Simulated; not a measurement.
Nudged elastic band run: F₂H₈N₂Si

Input:

```yaml
crystal:
  periodic: [false, false, false]
  atoms:
    - { symbol: Si, position_ang: [-0.867967, -0.192753, -0.43254] }
    - { symbol: H, position_ang: [-0.246812, 1.117439, -0.775951] }
    - { symbol: F, position_ang: [-1.606605, -0.988013, -1.655812] }
    - { symbol: F, position_ang: [-0.123417, -1.151066, 0.67499] }
    - { symbol: H, position_ang: [-2.078682, 0.179427, 0.368053] }
    - { symbol: H, position_ang: [0.655793, 1.815099, 1.656673] }
    - { symbol: "N", position_ang: [0.219155, 1.362612, 2.458776] }
    - { symbol: H, position_ang: [0.90038, -0.567449, -2.560062] }
    - { symbol: "N", position_ang: [0.909708, -0.908755, -1.59909] }
    - { symbol: H, position_ang: [0.331591, 0.36029, 2.31229] }
    - { symbol: H, position_ang: [-0.780798, 1.539784, 2.366688] }
    - { symbol: H, position_ang: [0.890321, -1.928043, -1.638577] }
    - { symbol: H, position_ang: [1.797231, -0.638568, -1.17544] }
basis:
  gaussian: { orbitals: def2-SVP }
hamiltonian:
  xc: pbe0
  dispersion: d4
neb:
  order_check: false
  images: 5
  f_tol: 0.05
  max_iterations: 60
  max_displacement: 0.02
  optimiser: fire
  final_atoms:
    - { symbol: Si, position_ang: [-0.97439469, -0.45675297, 0.53148756] }
    - { symbol: H, position_ang: [0.02918114, 1.30109617, -2.35815413] }
    - { symbol: F, position_ang: [-1.24035842, -0.1882093, -1.0744306] }
    - { symbol: F, position_ang: [-0.73452346, -2.05986808, 0.79855029] }
    - { symbol: H, position_ang: [-2.38189035, -0.33850391, 1.0212425] }
    - { symbol: H, position_ang: [1.43856927, 0.12387031, -0.72446181] }
    - { symbol: "N", position_ang: [-0.26998316, 0.73957509, 1.53252726] }
    - { symbol: H, position_ang: [0.56361594, 1.74000682, -2.68034888] }
    - { symbol: "N", position_ang: [1.05765088, -0.69938674, -0.25649975] }
    - { symbol: H, position_ang: [0.68704353, 1.06183888, 1.56106406] }
    - { symbol: H, position_ang: [-0.87062213, 1.23702797, 2.17787018] }
    - { symbol: H, position_ang: [0.96334052, -1.42973986, -0.96215187] }
    - { symbol: H, position_ang: [1.73226892, -1.03095038, 0.4333032] }
  initial_path:
    images:
      - { positions_ang: [[-0.867967, -0.192753, -0.43254], [-0.246812, 1.117439, -0.775951], [-1.606605, -0.988013, -1.655812], [-0.123417, -1.151066, 0.67499], [-2.078682, 0.179427, 0.368053], [0.655793, 1.815099, 1.656673], [0.219155, 1.362612, 2.458776], [0.90038, -0.567449, -2.560062], [0.909708, -0.908755, -1.59909], [0.331591, 0.36029, 2.31229], [-0.780798, 1.539784, 2.366688], [0.890321, -1.928043, -1.638577], [1.797231, -0.638568, -1.17544]] }
      - { positions_ang: [[-0.87842857, -0.27198908, -0.31904683], [-0.35515766, 1.10315215, -0.90710019], [-1.50887268, -1.06443629, -1.58952308], [-0.31204104, -1.34089673, 0.74008763], [-2.11205843, 0.15060992, 0.35472974], [0.80455002, 1.3829665, 1.22128107], [0.20499079, 1.17266912, 2.06318581], [0.71648707, -0.12758819, -2.08942977], [0.92938574, -0.72415721, -1.28897316], [0.35122322, 0.36815504, 2.26368942], [-0.53481708, 1.61680124, 2.03489173], [0.97322974, -1.49326132, -1.64058659], [1.7214069, -0.77202116, -0.84320776]] }
      - { positions_ang: [[-0.88889013, -0.35122516, -0.20555366], [-0.46350332, 1.0888653, -1.03824938], [-1.41114037, -1.14085958, -1.52323416], [-0.50066508, -1.53072745, 0.80518525], [-2.14543486, 0.12179284, 0.34140647], [0.95330703, 0.950834, 0.78588915], [0.19082658, 0.98272624, 1.66759561], [0.53259414, 0.31227262, -1.61879754], [0.94906347, -0.53955942, -0.97885633], [0.37085544, 0.37602007, 2.21508884], [-0.28883617, 1.69381849, 1.70309545], [1.05613847, -1.05847963, -1.64259618], [1.6455828, -0.90547431, -0.51097552]] }
      - { positions_ang: [[-0.8993517, -0.43046124, -0.09206049], [-0.57184899, 1.07457845, -1.16939858], [-1.31340805, -1.21728287, -1.45694524], [-0.68928912, -1.72055818, 0.87028288], [-2.1788113, 0.09297576, 0.32808321], [1.10206405, 0.5187015, 0.35049722], [0.17666238, 0.79278336, 1.27200542], [0.34870121, 0.75213343, -1.1481653], [0.96874121, -0.35496163, -0.66873949], [0.39048766, 0.38388511, 2.16648825], [-0.04285525, 1.77083573, 1.37129918], [1.13904721, -0.62369795, -1.64460578], [1.5697587, -1.03892747, -0.17874329]] }
      - { positions_ang: [[-0.92436603, -0.43922515, 0.11578886], [-0.37150561, 1.15008436, -1.56565043], [-1.28905817, -0.87425834, -1.32944036], [-0.70436724, -1.83366148, 0.84637201], [-2.24650431, -0.0508508, 0.5591363], [1.21423246, 0.3870911, -0.00782246], [0.02778053, 0.77504727, 1.35884603], [0.42033945, 1.08142456, -1.65889316], [0.99837776, -0.46977, -0.53132624], [0.48933962, 0.6098697, 1.96468019], [-0.31877754, 1.59289981, 1.64015618], [1.08047831, -0.89237859, -1.41712114], [1.62392877, -1.03626844, 0.02527221]] }
      - { positions_ang: [[-0.94938036, -0.44798906, 0.32363821], [-0.17116224, 1.22559026, -1.96190228], [-1.2647083, -0.53123382, -1.20193548], [-0.71944535, -1.94676478, 0.82246115], [-2.31419733, -0.19467735, 0.7901894], [1.32640086, 0.25548071, -0.36614214], [-0.12110132, 0.75731118, 1.44568664], [0.49197769, 1.41071569, -2.16962102], [1.02801432, -0.58457837, -0.39391299], [0.58819158, 0.83585429, 1.76287212], [-0.59469983, 1.41496389, 1.90901318], [1.02190942, -1.16105922, -1.18963651], [1.67809885, -1.03360941, 0.2292877]] }
      - { positions_ang: [[-0.97439469, -0.45675297, 0.53148756], [0.02918114, 1.30109617, -2.35815413], [-1.24035842, -0.1882093, -1.0744306], [-0.73452346, -2.05986808, 0.79855029], [-2.38189035, -0.33850391, 1.0212425], [1.43856927, 0.12387031, -0.72446181], [-0.26998316, 0.73957509, 1.53252726], [0.56361594, 1.74000682, -2.68034888], [1.05765088, -0.69938674, -0.25649975], [0.68704353, 1.06183888, 1.56106406], [-0.87062213, 1.23702797, 2.17787018], [0.96334052, -1.42973986, -0.96215187], [1.73226892, -1.03095038, 0.4333032]] }
```

Run as:

```bash
$ dft run input.yaml --threads 2 --pin off --max-ram 3072MiB --backend cpu --events-out ev --progress --plain --runs-dir out
```

Output, in part (warnings, iteration lines):

```
NEB end point (image 0): max|allowed force component| = 2.491e-2 eV/Å (the criterion of neb.relax_end_points is 1.000e-2)
NEB end point (image 6): max|allowed force component| = 2.803e-2 eV/Å (the criterion of neb.relax_end_points is 1.000e-2)
NEB iter   1: max|band force component| = 2.216e1 eV/Å  barrier→ = 6.0378 eV  barrier← = 6.5195 eV  Δτ_max = 0.0200 Å  (181 SCF iters)
NEB iter   2: max|band force component| = 1.618e1 eV/Å  barrier→ = 5.2221 eV  barrier← = 5.7037 eV  Δτ_max = 0.0200 Å  (135 SCF iters)
NEB iter   3: max|band force component| = 1.151e1 eV/Å  barrier→ = 4.3997 eV  barrier← = 4.8814 eV  Δτ_max = 0.0200 Å  (135 SCF iters)
NEB iter   4: max|band force component| = 9.523e0 eV/Å  barrier→ = 3.6271 eV  barrier← = 4.1087 eV  Δτ_max = 0.0200 Å  (136 SCF iters)
NEB iter   5: max|band force component| = 7.634e0 eV/Å  barrier→ = 3.0487 eV  barrier← = 3.5304 eV  Δτ_max = 0.0200 Å  (141 SCF iters)
NEB iter   6: max|band force component| = 5.774e0 eV/Å  barrier→ = 2.6183 eV  barrier← = 3.1000 eV  Δτ_max = 0.0200 Å  (142 SCF iters)
NEB iter   7: max|band force component| = 3.928e0 eV/Å  barrier→ = 2.3037 eV  barrier← = 2.7854 eV  Δτ_max = 0.0200 Å  (142 SCF iters)
NEB iter   8: max|band force component| = 2.217e0 eV/Å  barrier→ = 2.1717 eV  barrier← = 2.6533 eV  Δτ_max = 0.0200 Å  (142 SCF iters)
NEB iter   9: max|band force component| = 2.167e0 eV/Å  barrier→ = 2.0137 eV  barrier← = 2.4953 eV  Δτ_max = 0.0200 Å  (143 SCF iters)
NEB iter  10: max|band force component| = 2.092e0 eV/Å  barrier→ = 1.8718 eV  barrier← = 2.3535 eV  Δτ_max = 0.0200 Å  (143 SCF iters)
NEB iter  11: max|band force component| = 1.983e0 eV/Å  barrier→ = 1.7430 eV  barrier← = 2.2246 eV  Δτ_max = 0.0200 Å  (144 SCF iters)
NEB iter  12: max|band force component| = 1.838e0 eV/Å  barrier→ = 1.6259 eV  barrier← = 2.1075 eV  Δτ_max = 0.0200 Å  (140 SCF iters)
NEB iter  13: max|band force component| = 1.662e0 eV/Å  barrier→ = 1.5191 eV  barrier← = 2.0007 eV  Δτ_max = 0.0200 Å  (141 SCF iters)
NEB iter  14: max|band force component| = 1.493e0 eV/Å  barrier→ = 1.4238 eV  barrier← = 1.9054 eV  Δτ_max = 0.0200 Å  (138 SCF iters)
NEB iter  15: max|band force component| = 1.403e0 eV/Å  barrier→ = 1.3389 eV  barrier← = 1.8205 eV  Δτ_max = 0.0200 Å  (135 SCF iters)
NEB iter  16: max|band force component| = 1.314e0 eV/Å  barrier→ = 1.2611 eV  barrier← = 1.7427 eV  Δτ_max = 0.0200 Å  (138 SCF iters)
NEB iter  17: max|band force component| = 1.225e0 eV/Å  barrier→ = 1.1878 eV  barrier← = 1.6694 eV  Δτ_max = 0.0200 Å  (123 SCF iters)
NEB iter  18: max|band force component| = 1.136e0 eV/Å  barrier→ = 1.1174 eV  barrier← = 1.5990 eV  Δτ_max = 0.0200 Å  (126 SCF iters)
NEB iter  19: max|band force component| = 1.049e0 eV/Å  barrier→ = 1.0488 eV  barrier← = 1.5304 eV  Δτ_max = 0.0180 Å  (125 SCF iters)
NEB iter  20: max|band force component| = 9.713e-1 eV/Å  barrier→ = 0.9880 eV  barrier← = 1.4697 eV  Δτ_max = 0.0200 Å  (126 SCF iters)
NEB iter  21: max|band force component| = 8.869e-1 eV/Å  barrier→ = 0.9230 eV  barrier← = 1.4047 eV  Δτ_max = 0.0143 Å  (125 SCF iters)
NEB iter  22: max|band force component| = 8.254e-1 eV/Å  barrier→ = 0.8753 eV  barrier← = 1.3569 eV  Δτ_max = 0.0200 Å  (124 SCF iters)
NEB iter  23: max|band force component| = 7.406e-1 eV/Å  barrier→ = 0.8109 eV  barrier← = 1.2925 eV  Δτ_max = 0.0116 Å  (124 SCF iters)
NEB iter  24: max|band force component| = 6.910e-1 eV/Å  barrier→ = 0.7727 eV  barrier← = 1.2543 eV  Δτ_max = 0.0200 Å  (117 SCF iters)
NEB iter  25: max|band force component| = 6.077e-1 eV/Å  barrier→ = 0.7103 eV  barrier← = 1.1919 eV  Δτ_max = 0.0104 Å  (124 SCF iters)
NEB iter  26: max|band force component| = 5.677e-1 eV/Å  barrier→ = 0.6790 eV  barrier← = 1.1606 eV  Δτ_max = 0.0200 Å  (110 SCF iters)
NEB iter  27: max|band force component| = 5.177e-1 eV/Å  barrier→ = 0.6214 eV  barrier← = 1.1030 eV  Δτ_max = 0.0093 Å  (123 SCF iters)
NEB iter  28: max|band force component| = 5.077e-1 eV/Å  barrier→ = 0.6040 eV  barrier← = 1.0856 eV  Δτ_max = 0.0185 Å  (110 SCF iters)
NEB iter  29: max|band force component| = 5.195e-1 eV/Å  barrier→ = 0.5888 eV  barrier← = 1.0704 eV  CI = image 4  Δτ_max = 0.0200 Å  (123 SCF iters)
NEB iter  30: max|band force component| = 5.108e-1 eV/Å  barrier→ = 0.5839 eV  barrier← = 1.0655 eV  CI = image 4  Δτ_max = 0.0094 Å  (128 SCF iters)
NEB iter  31: max|band force component| = 5.302e-1 eV/Å  barrier→ = 0.5895 eV  barrier← = 1.0711 eV  CI = image 4  Δτ_max = 0.0191 Å  (111 SCF iters)
NEB iter  32: max|band force component| = 5.735e-1 eV/Å  barrier→ = 0.6008 eV  barrier← = 1.0825 eV  CI = image 4  Δτ_max = 0.0200 Å  (124 SCF iters)
NEB iter  33: max|band force component| = 6.187e-1 eV/Å  barrier→ = 0.6121 eV  barrier← = 1.0937 eV  CI = image 4  Δτ_max = 0.0111 Å  (123 SCF iters)
NEB iter  34: max|band force component| = 6.318e-1 eV/Å  barrier→ = 0.6166 eV  barrier← = 1.0983 eV  CI = image 4  Δτ_max = 0.0200 Å  (107 SCF iters)
NEB iter  35: max|band force component| = 6.551e-1 eV/Å  barrier→ = 0.6244 eV  barrier← = 1.1061 eV  CI = image 4  Δτ_max = 0.0117 Å  (121 SCF iters)
NEB iter  36: max|band force component| = 6.629e-1 eV/Å  barrier→ = 0.6283 eV  barrier← = 1.1099 eV  CI = image 4  Δτ_max = 0.0200 Å  (107 SCF iters)
NEB iter  37: max|band force component| = 6.777e-1 eV/Å  barrier→ = 0.6346 eV  barrier← = 1.1162 eV  CI = image 4  Δτ_max = 0.0121 Å  (122 SCF iters)
NEB iter  38: max|band force component| = 6.834e-1 eV/Å  barrier→ = 0.6379 eV  barrier← = 1.1195 eV  CI = image 4  Δτ_max = 0.0200 Å  (106 SCF iters)
NEB iter  39: max|band force component| = 6.933e-1 eV/Å  barrier→ = 0.6431 eV  barrier← = 1.1248 eV  CI = image 4  Δτ_max = 0.0123 Å  (122 SCF iters)
NEB iter  40: max|band force component| = 6.958e-1 eV/Å  barrier→ = 0.6460 eV  barrier← = 1.1276 eV  CI = image 4  Δτ_max = 0.0200 Å  (107 SCF iters)
NEB iter  41: max|band force component| = 7.009e-1 eV/Å  barrier→ = 0.6505 eV  barrier← = 1.1321 eV  CI = image 4  Δτ_max = 0.0124 Å  (121 SCF iters)
NEB iter  42: max|band force component| = 7.017e-1 eV/Å  barrier→ = 0.6530 eV  barrier← = 1.1347 eV  CI = image 4  Δτ_max = 0.0200 Å  (104 SCF iters)
NEB iter  43: max|band force component| = 7.034e-1 eV/Å  barrier→ = 0.6570 eV  barrier← = 1.1386 eV  CI = image 4  Δτ_max = 0.0124 Å  (123 SCF iters)
NEB iter  44: max|band force component| = 7.018e-1 eV/Å  barrier→ = 0.6594 eV  barrier← = 1.1410 eV  CI = image 4  Δτ_max = 0.0200 Å  (104 SCF iters)
NEB iter  45: max|band force component| = 7.002e-1 eV/Å  barrier→ = 0.6631 eV  barrier← = 1.1447 eV  CI = image 4  Δτ_max = 0.0124 Å  (122 SCF iters)
NEB iter  46: max|band force component| = 6.975e-1 eV/Å  barrier→ = 0.6653 eV  barrier← = 1.1469 eV  CI = image 4  Δτ_max = 0.0200 Å  (103 SCF iters)
NEB iter  47: max|band force component| = 6.937e-1 eV/Å  barrier→ = 0.6689 eV  barrier← = 1.1506 eV  CI = image 4  Δτ_max = 0.0122 Å  (121 SCF iters)
NEB iter  48: max|band force component| = 6.900e-1 eV/Å  barrier→ = 0.6712 eV  barrier← = 1.1528 eV  CI = image 4  Δτ_max = 0.0200 Å  (104 SCF iters)
NEB iter  49: max|band force component| = 6.855e-1 eV/Å  barrier→ = 0.6749 eV  barrier← = 1.1565 eV  CI = image 4  Δτ_max = 0.0120 Å  (122 SCF iters)
NEB iter  50: max|band force component| = 6.845e-1 eV/Å  barrier→ = 0.6772 eV  barrier← = 1.1589 eV  CI = image 4  Δτ_max = 0.0200 Å  (106 SCF iters)
NEB iter  51: max|band force component| = 6.862e-1 eV/Å  barrier→ = 0.6812 eV  barrier← = 1.1628 eV  CI = image 4  Δτ_max = 0.0120 Å  (122 SCF iters)
NEB iter  52: max|band force component| = 6.964e-1 eV/Å  barrier→ = 0.6837 eV  barrier← = 1.1654 eV  CI = image 4  Δτ_max = 0.0200 Å  (106 SCF iters)
NEB iter  53: max|band force component| = 7.163e-1 eV/Å  barrier→ = 0.6881 eV  barrier← = 1.1697 eV  CI = image 4  Δτ_max = 0.0124 Å  (121 SCF iters)
NEB iter  54: max|band force component| = 7.284e-1 eV/Å  barrier→ = 0.6909 eV  barrier← = 1.1725 eV  CI = image 4  Δτ_max = 0.0200 Å  (104 SCF iters)
NEB iter  55: max|band force component| = 7.489e-1 eV/Å  barrier→ = 0.6956 eV  barrier← = 1.1772 eV  CI = image 4  Δτ_max = 0.0130 Å  (121 SCF iters)
NEB iter  56: max|band force component| = 7.562e-1 eV/Å  barrier→ = 0.6988 eV  barrier← = 1.1804 eV  CI = image 4  Δτ_max = 0.0200 Å  (105 SCF iters)
NEB iter  57: max|band force component| = 7.663e-1 eV/Å  barrier→ = 0.7040 eV  barrier← = 1.1856 eV  CI = image 4  Δτ_max = 0.0133 Å  (118 SCF iters)
NEB iter  58: max|band force component| = 7.672e-1 eV/Å  barrier→ = 0.7077 eV  barrier← = 1.1893 eV  CI = image 4  Δτ_max = 0.0200 Å  (105 SCF iters)
NEB iter  59: max|band force component| = 7.687e-1 eV/Å  barrier→ = 0.7135 eV  barrier← = 1.1952 eV  CI = image 4  Δτ_max = 0.0133 Å  (119 SCF iters)
NEB iter  60: max|band force component| = 7.662e-1 eV/Å  barrier→ = 0.7178 eV  barrier← = 1.1994 eV  CI = image 4  Δτ_max = 0.0200 Å  (104 SCF iters)
Error: NEB band did not converge after 60 iterations: max|band force component| = 7.66e-1 eV/Å (threshold 5.0e-2); raise `neb.max_iterations` in a new run, which can start from the last band evaluated (`neb.initial_path`, with `crystal.atoms` and `neb.final_atoms` set to its first and last images), …
```

It did not converge within its limit. The band didn't meet its force threshold, so its energies are provisional: the largest band force was still 0.77 eV/Å, and over the last iterations the top moved between 0.71 and 0.72 eV. Neighbouring images lie up to 1.8 Å apart, so the band is torn or far too coarse. The orbitals stay closed-shell, which can raise the energy where a bond breaks towards radicals; this wasn't checked here.

Final band (atoms are numbered from 1 in the order of the input):

```csv
image,path coordinate (Å),energy (kJ/mol),Si1–H2 (Å),H6–N7 (Å),H8–N9 (Å)
0,0.00,0.0,1.49,1.02,1.02
1,1.60,11.6,1.50,1.02,1.02
2,3.25,5.4,1.54,1.02,1.02
3,5.01,2.8,2.47,1.01,2.08
4,6.53,69.3,2.44,1.62,2.22
5,8.28,-13.9,2.87,2.29,2.75
6,9.90,-46.5,3.53,2.90,3.47
```

Time of the run: 14 min on 2 threads of Arm Neoverse V1, with other jobs on the host, peak memory 0.26 GiB.
